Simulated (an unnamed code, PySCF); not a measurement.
1,3-dioxetane-2-carbaldehyde (C3H4O3), SMILES O=CC1OCO1.

Geometry: r2SCAN-D4/def2-SVP. The values are those of a single conformer.

Vertical ionisation energy (IE) and electron affinity (EA) in eV. Rows of orbital energies are one-electron estimates. Where ΔSCF, EOM or ADC give a negative EA the extra electron is unbound and the value depends on the basis.

```csv
level,IE,EA
"−ε(HOMO), −ε(LUMO), M06-2X/def2-TZVP (PySCF)",9.01,0.60
"−ε(HOMO), −ε(LUMO), PBE/def2-TZVP (PySCF)",…,…
"ΔSCF, PBE0/def2-SVPD (unnamed code), final states of multiplicity 2 and 2",9.76,-0.28
"ΔSCF, PBE/def2-SVPD (unnamed code), final states of multiplicity 2 and 2",9.17,-0.12
```

Problem. Some entries are withheld; supply them. (An estimate is asked for; the answer gives what the named calculation found.)

Solution. 
- −ε(HOMO), −ε(LUMO), PBE/def2-TZVP (PySCF), IE: 5.90
- −ε(HOMO), −ε(LUMO), PBE/def2-TZVP (PySCF), EA: 2.92

Problem. What vertical singlet–triplet gap does ΔSCF give with PBE0/def2-SVPD (unnamed code) and with PBE/def2-SVPD (unnamed code)? (Estimate from the structure and the level; the computed values follow.)

Solution. 3.10 and 2.80 eV (triplet above singlet where positive).
